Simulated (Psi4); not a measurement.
# Nuclear repulsion and electron count by hand

System: ClSe (SMILES Cl[Se+]), charge +1, run as a closed-shell singlet, at a GFN2-xTB geometry. This is not the ground state, which is a triplet as in O2, with the same number of valence electrons. Level: B3LYP/aug-cc-pVTZ (Psi4 1.11). Sums are taken with unrounded values, so a last digit can differ.

Coordinates (Å):

```
atom        x        y         z
----  -------  -------  --------
Se1   0.00000  0.00000  -0.67931
Cl2   0.00000  0.00000   1.35863
```

### Question
Work out the nuclear repulsion energy and the numbers of alpha and beta electrons.

### Answer
In atomic units each pair adds Z_i Z_j / r_ij, with r in bohr (1 bohr = 0.529177 Å).
| pair | r (Å) | r (bohr) | Z_i Z_j | term (Eh) |
|---|---|---|---|---|
| Se1-Cl2 | 2.0379 | 3.8511 | 578 | 150.0852 |
The sum is 150.0852 Eh; Psi4 gives 150.0852 Eh. The atomic numbers add up to 51, so at charge +1 there are 50 electrons; multiplicity 1 means 0 unpaired, so 25 alpha and 25 beta.
